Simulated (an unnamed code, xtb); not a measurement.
**Isomers of C4H6F2OSe in order of energy**

9 gas-phase structures of C4H6F2OSe, from a drawn sample of its isomers (lower ones may exist). Each was relaxed with GFN2-xTB; where two conformers were screened, the lower at r2SCAN-D4/def2-SVP is listed:

A. `FC(F)OC1C[Se]C1`, a singlet
B. `C[C@@H](F)[Se][C@@H](F)C=O`, a singlet
C. `FC(F)O[C@@H]1CC[Se]1`, a singlet
D. `C=C(OC)[Se]C(F)F`, a singlet
E. `C[Se]CC(=O)C(F)F`, a singlet
F. `CC(=O)C(F)(F)C[SeH]`, a singlet
G. `C=C[Se]COC(F)F`, a singlet
H. `CO[C@@]1(F)C[Se][C@H]1F`, a singlet
I. `C[Se][C@@H]1[C@H](F)O[C@@H]1F`, a singlet

Question: Which do you expect lowest at r2SCAN-D4/def2-SVP, and how would the others follow?

Answer: Calculated order at r2SCAN-D4/def2-SVP: F (0.000), E (0.382), A (0.479), C (0.523), I (0.803), B (0.887), H (0.924), G (0.956), D (1.414) eV. Less than 1 kcal/mol parts B and H; H and G, so the order within those pairs means little.

Energies above the lowest of each column, in eV; the last columns are at PBE-D3(BJ)/def2-SVP geometries and were run for some of them only (a dash: not run or not comparable):

| structure | GFN2-xTB | HF/STO-3G | r2SCAN-D4/def2-SVP | PBE-D3(BJ)/def2-SVP | CCSD(T)/def2-SVP + ΔMP2/def2-TZVPP |
| --- | --- | --- | --- | --- | --- |
| F | 0.172 | 0.673 | 0.000 | 0.000 | 0.000 |
| E | 0.410 | 0.968 | 0.382 | 0.301 | 0.245 |
| A | 0.045 | 0.000 | 0.479 | 0.484 | 0.361 |
| C | 0.000 | 0.022 | 0.523 | 0.509 | 0.448 |
| I | 0.457 | 0.174 | 0.803 | 0.747 | – |
| B | 0.699 | 1.312 | 0.887 | – | – |
| H | 0.203 | 0.203 | 0.924 | – | – |
| G | 0.763 | 1.283 | 0.956 | – | – |
| D | 0.764 | 1.458 | 1.414 | – | – |

CCSD(T)/def2-SVP + ΔMP2/def2-TZVPP puts F lowest of those it was run on; GFN2-xTB picks C, HF/STO-3G picks A. Flexible structures stand in one conformer each, not always the lowest. Frequencies (GFN2-xTB) were run for A, C, E, F alone. The ΔMP2 step shifts differences by up to 0.264 eV, which makes them less sure. ΔMP2 is the change of the MP2 energy from the smaller to the larger basis.

Over these structures GFN2-xTB departs from r2SCAN-D4/def2-SVP by 0.242 eV on average once a common shift is removed. The r2SCAN-D4/def2-SVP energy: about 2.3 s on a shared host (unnamed code).

Hardware for the timed runs behind this: 4 threads of Arm Neoverse V2. The machines were shared, and the unnamed code was a development build.
